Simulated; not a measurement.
Reactions of CH6AlNOS (`C[O][Al]([NH2])[SH]`).

Calculated with an electronic-structure code (gas phase, PBE0-D4/def2-TZVP geometries, no zero-point term in ΔE). CCSD(T)/CBS adds triple-zeta CCSD(T) − MP2 to the extrapolated MP2 energy (def2 sets, frozen cores). This one scheme is used for every species. DFT in def2-TZVPP. Open shells (•) are unrestricted, without spin–orbit coupling. For Br outer-core shells are correlated without core-valence functions, which leaves a few kJ/mol of doubt a bond. Scalar relativity is left out up to krypton. Each species was taken in one conformer, which may not be the lowest.

| reaction | B2PLYP (kJ/mol) | ωB97X-V (kJ/mol) | PBE-D4 (kJ/mol) |
| --- | --- | --- | --- |
| `C[O][Al]([NH2])[SH]` → `[NH2][Al][SH]`• + `C[O]`• | 479 | 486 | 456 |
| `C[O][Al]([NH2])[SH]` + `NCS` → `CNCS` + `[NH2][Al]([OH])[SH]` | -30 | -29 | -30 |
| `C[O][Al]([NH2])[SH]` + HCl → `[NH2][Al]([SH])[Cl]` + CH₃OH | -32 | -34 | -36 |
| `C[O][Al]([NH2])[SH]` + `O[SiH2]CBr` → `C[O][AlH][SH]` + `N[SiH](O)CBr` | 21 | 17 | 16 |
| `C[O][Al]([NH2])[SH]` + `CC(N)(F)F` → `C[O][Al]([CH3])[NH2]` + `NC(F)(F)S` | 152 | 152 | 139 |
| `C[O][Al]([NH2])[SH]` + `COB(F)O[SiH3]` → `C[O][Al]([NH2])[O]C` + `FB(S)O[SiH3]` | 54 | 56 | 53 |
| `C[O][Al]([NH2])[SH]` + `CB(N)[SiH3]` → `CNB(C)[SiH3]` + `[NH2][Al]([OH])[SH]` | -22 | -21 | -24 |
| `C[O][Al]([NH2])[SH]` + H–F → `C[O][Al]([F])[SH]` + NH₃ | -101 | -98 | -93 |
| `C[O][Al]([NH2])[SH]` + NH₃ → `C[O][Al]([NH2])[NH2]` + H₂S | 29 | 31 | 38 |
| `C[O][Al]([NH2])[SH]` + `FB(S)Cl` → `C[O][Al]([F])[SH]` + `NB(S)Cl` | -76 | -74 | -72 |

(1) Give the CCSD(T)/CBS values in the same order. (Best estimate.)

Largest T1 diagnostic: 0.019, for `C[O]`•.

Results:

(1) The calculation gave: 502, -34, -34, 20, 155, 58, -28, -94, 31, -78 kJ/mol.

Wall times of runs on species here (2 to 15 atoms): PBE-D4/def2-TZVPP single point (27 runs), 0.2 to 4.8 s each; PBE0-D4/def2-TZVP vibrational analysis (25 runs), 1.2 s to 5.1 min each. They ran on 2 to 4 threads of various AMD EPYC, Arm Neoverse and Intel Xeon processors (where recorded). Some hosts were shared with other jobs. The program was a development build.
